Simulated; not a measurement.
Species: the lawrencium ion Lr22+. Configuration: [Hg] 5f1. All-electron calculation, Dirac Kohn-Sham, relativistic LDA (MacDonald-Vosko exchange, VWN5 correlation), spin-unpolarised, spherical densities, finite nucleus; open shells fill j = l - 1/2 first; Fermi nuclear charge, rms radius 5.95 fm (estimated from 0.836 A^(1/3) + 0.57 fm). Program: a radial shooting solver on a logarithmic mesh with Libxc functionals.

Normalised radial functions P(r) = r R(r) (large component), r in bohr:

r            5p3/2    5d3/2    5f7/2
0.0005603   0.0018   0.0001   0.0000
0.0007413   0.0030   0.0001   0.0000
0.000973    0.0049   0.0002   0.0000
0.001287    0.0081   0.0003   0.0000
0.00169     0.0131   0.0005   0.0000
0.002236    0.0213   0.0009   0.0000
0.002935    0.0340   0.0017   0.0000
0.003883    0.0543   0.0031   0.0000
0.005097    0.0843   0.0057   0.0000
0.006744    0.1295   0.0109   0.0001
0.008852    0.1909   0.0202   0.0002
0.01162     0.2705   0.0374   0.0006
0.01537     0.3656   0.0691   0.0016
0.02018     0.4519   0.1220   0.0042
0.0267      0.4941   0.2095   0.0109
0.03505     0.4321   0.3325   0.0263
0.04637     0.2057   0.4866   0.0612
0.06086    -0.1656   0.6139   0.1296
0.08053    -0.5551   0.6179   0.2554
0.1057     -0.6557   0.3784   0.4397
0.1399     -0.2294  -0.1451   0.6578
0.1836      0.5278  -0.7030   0.7885
0.2429      0.9482  -0.8619   0.6674
0.3188      0.4057  -0.2986   0.1939
0.4218     -0.8027   0.7406  -0.5502
0.5537     -1.5449   1.4375  -1.1703
0.7326     -1.2935   1.3279  -1.3204
0.9616     -0.6012   0.7224  -0.9585
1.272      -0.1424   0.2149  -0.4262
1.67       -0.0162   0.0329  -0.1084
2.21       -0.0006   0.0019  -0.0121
2.9        0.0000   0.0000  -0.0005

5p3/2: eigenvalue -789.97 eV, 3 radial nodes at r = 0.0544, 0.153, 0.352 bohr, <r> = 0.608 bohr, 90 % of the charge inside 0.856 bohr. 5d3/2: eigenvalue -661.17 eV, 2 radial nodes at r = 0.131, 0.347 bohr, <r> = 0.639 bohr, 90 % of the charge inside 0.912 bohr. 5f7/2 (empty): eigenvalue -479.96 eV, 1 radial node at r = 0.345 bohr, <r> = 0.732 bohr, 90 % of the charge inside 1.06 bohr.

Cost: the run behind this took 0.16 s on one thread (processor not recorded).
